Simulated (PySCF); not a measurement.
Molfile (atoms numbered from 1):
```
C3H10SSi
     RDKit          3D

 15 14  0  0  0  0  0  0  0  0999 V2000
   -2.7214   -0.1259   -0.0263 C   0  0  0  0  0  0  0  0  0  0  0  0
   -1.7773   -1.1770    1.0944 S   0  0  0  0  0  0  0  0  0  0  0  0
   -0.1287   -1.0743    0.3390 C   0  0  0  0  0  0  0  0  0  0  0  0
    0.5546    0.2811    0.4555 C   0  0  0  0  0  0  0  0  0  0  0  0
    2.2975    0.3101   -0.2737 Si  0  0  0  0  0  4  0  0  0  0  0  0
   -2.3823    0.9207   -0.0014 H   0  0  0  0  0  0  0  0  0  0  0  0
   -3.7654   -0.1562    0.3159 H   0  0  0  0  0  0  0  0  0  0  0  0
   -2.6818   -0.5027   -1.0600 H   0  0  0  0  0  0  0  0  0  0  0  0
    0.4526   -1.8509    0.8623 H   0  0  0  0  0  0  0  0  0  0  0  0
   -0.2043   -1.3977   -0.7131 H   0  0  0  0  0  0  0  0  0  0  0  0
   -0.0343    1.0596   -0.0595 H   0  0  0  0  0  0  0  0  0  0  0  0
    0.6055    0.5847    1.5146 H   0  0  0  0  0  0  0  0  0  0  0  0
    2.2538   -0.0198   -1.7329 H   0  0  0  0  0  0  0  0  0  0  0  0
    2.9120    1.6627   -0.1073 H   0  0  0  0  0  0  0  0  0  0  0  0
    3.1648   -0.7011    0.4077 H   0  0  0  0  0  0  0  0  0  0  0  0
  1  2  1  0
  2  3  1  0
  3  4  1  0
  4  5  1  0
  1  6  1  0
  1  7  1  0
  1  8  1  0
  3  9  1  0
  3 10  1  0
  4 11  1  0
  4 12  1  0
  5 13  1  0
  5 14  1  0
  5 15  1  0
M  END
```

Geometry: PBE0-D3(BJ)/def2-SVP; GIAO absolute shieldings from PySCF 2.14, gas phase, non-relativistic, averaged over equivalent atoms.

At B97-D/pcSseg-1 (149 basis functions, 32 s wall time on 1 thread of an Intel Xeon Platinum 8488C, shared host):
| atoms | σ (ppm) |
| --- | --- |
| C3 | 140.7 |
| C1 | 159.5 |
| C4 | 168.3 |
| S2 | 482.4 |
| Si5 | 413.0 |
| H13/H14/H15 | 27.64 |
| H9/H10 | 29.04 |
| H6/H7/H8 | 29.37 |
| H11/H12 | 30.46 |

**Question.** Estimate the result of repeating the calculation with BLYP/pcSseg-1.

**Answer.** 
```tsv
atoms	σ at BLYP/pcSseg-1	change
C3	135.1	-5.6
C1	155.6	-3.9
C4	163.7	-4.6
S2	454.9	-27.5
Si5	394.5	-18.5
H13/H14/H15	27.55	-0.09
H9/H10	29.00	-0.04
H6/H7/H8	29.34	-0.03
H11/H12	30.41	-0.05
```

The largest change is at S2 (sulfide sulfur). Cost: 149 basis functions, 29 s wall time on 1 thread of an Intel Xeon Platinum 8488C, shared host. The order of the carbon signals is the same at both levels.
